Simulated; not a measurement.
Values are calculated unless marked as measured or tabulated.
Kinetic energies: the exact non-interacting value of the Kohn-Sham orbitals and orbital-free approximations, as 100 (|E| - |E exact|)/|E exact|, negative where the magnitude is too small. Species: Pb3+ [Xe] 4f14 5d10 6s1; Pm15+ [Kr] 4d10; Cr [Ar] 3d5 4s1; Si4+ [Ne]; Rf4+ [Rn] 5f14. Code: a radial shooting solver on a logarithmic mesh with Libxc functionals. Model: non-relativistic Kohn-Sham, exchange-only LDA, spin-polarised, spherical densities, point nucleus. Every spin shell is full or empty, so the densities are truly spherical. Functionals are evaluated on that one density, not self-consistently.

| functional | Pb3+ | Pm15+ | Cr | Si4+ | Rf4+ |
|---|---|---|---|---|---|
| exact (hartree) | 19508.7 | 9578.93 | 1040.27 | 283.532 | 34316.3 |
| Thomas-Fermi | -4.58 | -5.07 | -6.72 | -7.52 | -4.23 |
| von Weizsacker | -64.91 | -60.72 | -46.65 | -35.88 | -67.62 |
| TF + vW | +30.51 | +34.21 | +46.63 | +56.60 | +28.15 |
| TF + vW/9 | -0.68 | -0.71 | -0.79 | -0.39 | -0.63 |
| LC94 | +0.02 | +0.02 | -0.04 | +0.23 | +0.04 |
| APBEK | +0.05 | +0.06 | +0.06 | +0.35 | +0.05 |
| revAPBEK | +0.18 | +0.22 | +0.34 | +0.75 | +0.17 |
| Perdew 92 | -0.67 | -0.70 | -0.78 | -0.38 | -0.62 |
| Ernzerhof | -0.47 | -0.44 | -0.33 | +0.43 | -0.45 |

Time and hardware: 5 timed runs behind this took 0.14 to 0.46 s of wall time each (median 0.26 s), on one thread (processor not recorded).
